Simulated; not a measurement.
All-electron atom: Lv in [Rn] 5f14 6d10 7s2 7p4 (a chosen configuration; the ground configuration is not known). Calculated with a radial shooting solver on a logarithmic mesh with Libxc functionals: scalar-relativistic Kohn-Sham, PW91, spin-polarised, spherical densities, point nucleus; open shells are filled with parallel spins first (spin-orbit coupling, left out, can overturn this in heavy ions).

Unscreened Slater integrals over Kohn-Sham orbitals (cm^-1). They are taken over the spin-up orbitals.

integral    value
F0(7p,7p)   65639
F2(7p,7p)   35382
F0(7p,7s)   76946
G1(7p,7s)   35068
F0(7p,6d)   81035
F2(7p,6d)   26755
G1(7p,6d)   11004
G3(7p,6d)  8951.4
F0(7s,7s)  101590
F0(7s,6d)  114570
G2(7s,6d)   38869
F0(6d,6d)  140290
F2(6d,6d)   75334
F4(6d,6d)   51014

Derived for the open shells (J is the average intra-shell exchange parameter used in DFT+U). 7p: J = F2/5 = 7076 cm^-1.

Timing: the run behind this needed 0.61 s of wall time on one thread (processor not recorded).
